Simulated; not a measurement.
Compare A (`C[C@@]12CCC[C@@H]1C2`) with its isomer B (`CCC1C=CCC1`).

Gas-phase electronic energies from the program, PBE0-D4/def2-TZVP geometries. CBS: MP2 limit from def2 TZ/QZ plus the TZ coupled-cluster correction, frozen cores. DFT in def2-TZVPP. B3LYP here is the variant with VWN-RPA as its local correlation; programs differ in this. Each species was taken in one conformer, which may not be the lowest.

(1) Which isomer does CCSD(T)/CBS put lower? Give the gap. (An estimate is asked.)

(2) Give E(B) − E(A) in kcal/mol with MP2/def2-TZVPP, B3LYP, HF/def2-TZVPP, B2PLYP, PBE-D4, CCSD(T)/def2-TZVPP, ωB97M-V. (Estimate.)

Largest T1 diagnostic: 0.010.

Results:

(1) The calculation gave: B, by 3.9 kcal/mol.

(2) The calculation gave: MP2/def2-TZVPP -0.6, B3LYP -6.2, HF/def2-TZVPP -7.2, B2PLYP -4.7, PBE-D4 -1.8, CCSD(T)/def2-TZVPP -3.6, ωB97M-V -2.1. None reverses the order clearly.

At CCSD(T), def2-SVP lies +2.5 kcal/mol from the extrapolated value and def2-TZVPP +0.3 kcal/mol. From r2SCAN to r2SCAN0 (25 % exact exchange), in def2-TZVPP and without D4, E(B) − E(A) moves by +1.4 kcal/mol.

Wall times of runs on species here (19 atoms): PBE-D4/def2-TZVPP single point (2 runs), 5 to 6.5 s each; PBE0-D4/def2-TZVP relaxation (2 runs), 14 to 27 s each. They ran on one NVIDIA H100 GPU, with 2 threads of AMD EPYC 7R13. The hosts and some GPUs were shared, and the program was a development build.
